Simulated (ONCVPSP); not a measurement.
# Logarithmic derivatives: Ra (Z = 88), ONCV

| Item | Value |
| --- | --- |
| Element | radium |
| Generator | ONCVPSP 4.0.1 |
| Type | optimised norm-conserving Vanderbilt (ONCV) |
| Functional | PBE |
| Relativity | scalar-relativistic |
| Frozen core | [Xe] 4f14 5d10 |
| Valence charge | 10 |
| Reference configuration | 6s2 6p6 7s1.5 (charge +0.5) |
| Partial waves | 6s+7s: rc 2.75 bohr, ncon 4, nbas 8, qcut 4.2 1/bohr, 2 projectors; 6p: rc 3.15 bohr, ncon 4, nbas 7, qcut 4.8 1/bohr, 2 projectors, debl 3 Ha; d scattering state at 0.03 Ha: rc 2.50 bohr, ncon 4, nbas 8, qcut 4.1 1/bohr, 2 projectors, debl 1.7 Ha |
| Local potential | polynomial inside 2.05 bohr (lpopt 5, dvloc0 0 Ha) |
| Core correction | none |

In the d channel the program set the typed energies aside and used 0.050, 1.750 Ha.

The phase is arctan(r·R′/R) of the radial function R(r), unwrapped; energies in Ha, scanned from -3 to 5 Ha. A pole is an energy at which the radial function vanishes at the test radius. The pseudo phase is shifted by a multiple of π to meet the all-electron one at the reference energy, and phase errors are pseudo minus all-electron; the curves can meet again beyond the range given. Levels narrower than the energy grid can be missing from the lists of poles.

| channel | radius (bohr) | reference energy (Ha) | poles, all-electron | poles, pseudo | unbroken range about the reference energy with phases within 0.05 rad | phase error 1 Ha above the reference energy (rad) |
| --- | --- | --- | --- | --- | --- | --- |
| s | 2.80 | -0.20 | -1.25, 2.20 | -1.25, 1.76, 2.55 | below 1.7 | -0.006 |
| p | 3.19 | -0.71 | -0.55, 2.04 | -0.55, 2.04, 4.31 | below 0.4 | -0.027 |
| d | 2.54 | 0.05 | -2.63, 1.33 | 1.33, 4.56 | -2.5 to 2.8 | -0.000 |

Note: no bound ghost flagged; GHOST(+) flagged for s at 52.7 eV, p at 118.3 eV.

Phases in the p channel:

```json
{"E (Ha)": "-2.98", "all-electron": "1.407", "pseudo": "1.407"}
{"E (Ha)": "-2.76", "all-electron": "1.398", "pseudo": "1.398"}
{"E (Ha)": "-2.54", "all-electron": "1.387", "pseudo": "1.387"}
{"E (Ha)": "-2.32", "all-electron": "1.373", "pseudo": "1.373"}
{"E (Ha)": "-2.10", "all-electron": "1.355", "pseudo": "1.355"}
{"E (Ha)": "-1.88", "all-electron": "1.333", "pseudo": "1.332"}
{"E (Ha)": "-1.66", "all-electron": "1.300", "pseudo": "1.300"}
{"E (Ha)": "-1.44", "all-electron": "1.248", "pseudo": "1.248"}
{"E (Ha)": "-1.22", "all-electron": "1.146", "pseudo": "1.145"}
{"E (Ha)": "-1.00", "all-electron": "0.803", "pseudo": "0.801"}
{"E (Ha)": "-0.78", "all-electron": "-1.006", "pseudo": "-1.006"}
{"E (Ha)": "-0.56", "all-electron": "-1.560", "pseudo": "-1.560"}
{"E (Ha)": "-0.34", "all-electron": "-1.722", "pseudo": "-1.723"}
{"E (Ha)": "-0.12", "all-electron": "-1.851", "pseudo": "-1.854"}
{"E (Ha)": "0.10", "all-electron": "-2.041", "pseudo": "-2.050"}
{"E (Ha)": "0.32", "all-electron": "-2.492", "pseudo": "-2.524"}
{"E (Ha)": "0.54", "all-electron": "-3.562", "pseudo": "-3.610"}
{"E (Ha)": "0.76", "all-electron": "-4.206", "pseudo": "-4.223"}
{"E (Ha)": "0.98", "all-electron": "-4.433", "pseudo": "-4.440"}
{"E (Ha)": "1.20", "all-electron": "-4.541", "pseudo": "-4.545"}
{"E (Ha)": "1.42", "all-electron": "-4.606", "pseudo": "-4.608"}
{"E (Ha)": "1.64", "all-electron": "-4.652", "pseudo": "-4.653"}
{"E (Ha)": "1.86", "all-electron": "-4.687", "pseudo": "-4.688"}
{"E (Ha)": "2.08", "all-electron": "-4.718", "pseudo": "-4.718"}
{"E (Ha)": "2.30", "all-electron": "-4.747", "pseudo": "-4.747"}
{"E (Ha)": "2.52", "all-electron": "-4.779", "pseudo": "-4.779"}
{"E (Ha)": "2.74", "all-electron": "-4.815", "pseudo": "-4.817"}
{"E (Ha)": "2.96", "all-electron": "-4.865", "pseudo": "-4.872"}
{"E (Ha)": "3.18", "all-electron": "-4.944", "pseudo": "-4.976"}
{"E (Ha)": "3.40", "all-electron": "-5.111", "pseudo": "-5.306"}
{"E (Ha)": "3.62", "all-electron": "-5.669", "pseudo": "-6.997"}
{"E (Ha)": "3.84", "all-electron": "-7.024", "pseudo": "-7.608"}
{"E (Ha)": "4.06", "all-electron": "-7.485", "pseudo": "-7.757"}
{"E (Ha)": "4.28", "all-electron": "-7.631", "pseudo": "-7.842"}
{"E (Ha)": "4.50", "all-electron": "-7.702", "pseudo": "-7.931"}
{"E (Ha)": "4.72", "all-electron": "-7.744", "pseudo": "-8.120"}
{"E (Ha)": "4.94", "all-electron": "-7.774", "pseudo": "-9.578"}
```

The ONCVPSP run behind this took 4.4 s of wall time on one thread (processor not recorded).
